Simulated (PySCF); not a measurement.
A single-point calculation

[LrF2]+ (singlet). PySCF 2.14.0, RKS PBE0, Lr Stuttgart RSC 1997 with ECP60, F def2-SVP; non-relativistic Hamiltonian with scalar-relativistic core potentials where named; density fitting; no spin-orbit coupling. Purpose: finer grid at the relaxed geometry.

```python
mol = gto.M(atom='''
Lr     0.00000    -0.00000    -0.32452
F      1.53055    -0.00000     0.84354
F     -1.53055     0.00000     0.84354''',
    basis={'Lr': 'Stuttgart RSC 1997', 'F': 'def2-SVP'},
    ecp={'Lr': 'Stuttgart RSC 1997'},
    charge=1, spin=0)
mf = dft.RKS(mol, xc='PBE0')
mf.grids.atom_grid = (75, 302)  # f atoms: unpruned, at least (60, 302)
mf = mf.density_fit()  # fitting sets: Lr AutoAux, F def2-universal-JKFIT
mf.conv_tol = 1e-09; mf.max_cycle = 55
mf.kernel(dm0)  # dm0: converged density of the relaxed state
mf.nuc_grad_method().kernel()
```

Run from Python with OMP_NUM_THREADS=2; the lines above give its settings. Where DIIS fails, smearing, a level shift and second-order steps follow.
It took 15 s on 2 threads of Arm Neoverse V1 (shared host), with gradient, populations and further properties, from an already converged density.

Problem. Where do the frontier levels lie, over both spins?

Solution. HOMO -16.37 eV, LUMO -9.20 eV. 

Problem. What are the Mulliken charges and spins?

Solution. 
```
atom  charge (e)  spin (e)
 Lr1       1.610     0.000
  F2      -0.305     0.000
  F3      -0.305     0.000
```

Problem. What forces act on the atoms (eV/Å)?

Solution. 
```
Lr  0.00 0.00 0.00
F   0.00 0.00 0.00
F   0.00 0.00 0.00
```
Forces carry noise of the integration grid, about 0.01 to 0.03 eV/Å.
